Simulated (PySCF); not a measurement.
A table of computed properties in which two entries of one column were swapped by mistake.

```csv
no.,species (SMILES),level of the electronic properties,smallest rotational constant,dipole moment,HOMO–LUMO gap,HOMO energy
1,CC(=O)Oc1nc(C#N)no1,PBE0/pcSseg-1,2.199 GHz,6.17 D,6.75 eV,-8.89 eV
2,C#CCP(CC#C)C(C)C,PBE0/pcSseg-1,0.669 GHz,1.24 D,7.39 eV,-6.89 eV
3,CO[SiH2][C@H]([SiH3])[SiH2][SiH3],PBE0/pcSseg-1,0.563 GHz,1.73 D,7.92 eV,-8.10 eV
4,C#C/C=C/S(=O)(=O)O,PBE0/pcSseg-1,0.878 GHz,4.02 D,5.93 eV,-8.14 eV
5,C#Cc1cccc2c1C=C[SiH2]2,PBE0/pcSseg-1,0.571 GHz,0.47 D,5.03 eV,-6.60 eV
6,FCC[C@@H](F)C(F)F,CAM-B3LYP/def2-SVPD,1.200 GHz,2.98 D,12.19 eV,-11.02 eV
7,F[C@@]12CC=C[C@@H]1C2,CAM-B3LYP/def2-SVPD,0.507 GHz,1.69 D,9.52 eV,-8.33 eV
8,FC1=CCC=CC1,PBE0/def2-SVPD,1.666 GHz,1.78 D,7.11 eV,-6.88 eV
9,C=C(CCF)[SiH2]O,PBE0/def2-SVPD,1.204 GHz,3.00 D,7.25 eV,-7.87 eV
```

Geometries and rotational constants: GFN2-xTB. Each SMILES stands for a single optimised conformer of the isolated species, non-relativistic unless stated. Electronic properties by PySCF.

Dipoles, sizes and rotational constants follow the conformer. The torsions of the flexible species, by atom-mapped SMILES:
- `[CH3:1][C:2](=[O:3])[O:4][c:5]1[n:6][c:7]([C:8]#[N:9])[n:10][o:11]1`: C1–C2–O4–C5 -178°, C2–O4–C5–N6 -160°
- `[CH:1]#[C:2][CH2:3][P:4]([CH2:5][C:6]#[CH:7])[CH:8]([CH3:9])[CH3:10]`: C2–C3–P4–C5 67°, C3–P4–C5–C6 57°, C3–P4–C8–C9 -164°
- `[CH3:1][O:2][SiH2:3][C@H:4]([SiH3:5])[SiH2:6][SiH3:7]`: C1–O2–Si3–C4 177°, O2–Si3–C4–Si5 174°, Si3–C4–Si6–Si7 -59°
- `[CH:1]#[C:2]/[CH:3]=[CH:4]/[S:5](=[O:6])(=[O:7])[OH:8]`: C3–C4–S5–O6 -139°, H–O8–S5–C4 -120°
- `[F:1][CH2:2][CH2:3][C@@H:4]([F:5])[CH:6]([F:7])[F:8]`: F1–C2–C3–C4 -71°, C2–C3–C4–F5 -54°, C3–C4–C6–F7 169°
- `[CH2:1]=[C:2]([CH2:3][CH2:4][F:5])[SiH2:6][OH:7]`: C1–C2–C3–C4 100°, C2–C3–C4–F5 73°, C1–C2–Si6–O7 -107°, H–O7–Si6–C2 -52°

The conformers of `F[C@@]12CC=C[C@@H]1C2` aren't listed.

Question: Which two entries changed places?

Answer: The smallest rotational constant of rows 1 and 7. The true values are 0.507 GHz for `CC(=O)Oc1nc(C#N)no1` (14 atoms, 78 electrons) and 2.199 GHz for `F[C@@]12CC=C[C@@H]1C2` (14 atoms, 52 electrons), the smallest and the largest in that column.

Question: Restore the column in rising order.

Answer: row 1: 0.507 GHz, row 3: 0.563 GHz, row 5: 0.571 GHz, row 2: 0.669 GHz, row 4: 0.878 GHz, row 6: 1.200 GHz, row 9: 1.204 GHz, row 8: 1.666 GHz, row 7: 2.199 GHz.

Question: Give the restored column in cm⁻¹.

Answer: row 1: 0.0169 cm⁻¹, row 2: 0.0223 cm⁻¹, row 3: 0.0188 cm⁻¹, row 4: 0.0293 cm⁻¹, row 5: 0.0191 cm⁻¹, row 6: 0.0400 cm⁻¹, row 7: 0.0734 cm⁻¹, row 8: 0.0556 cm⁻¹, row 9: 0.0402 cm⁻¹.

Wall-clock times: TDDFT PBE0/def2-SVPD (2 runs, 14 to 16 atoms), 18 to 47 s each; PBE0/pcSseg-1 NMR shielding (5 runs, 12 to 23 atoms), 21 s to 3.5 min each; TDDFT CAM-B3LYP/def2-SVPD (2 runs, 14 atoms), 60 to 99 s each. They ran on one thread of various Arm Neoverse and Intel Xeon processors (where recorded). The times give a sense of scale, and aren't a controlled comparison. Some hosts were shared with other jobs, which can slow a run.
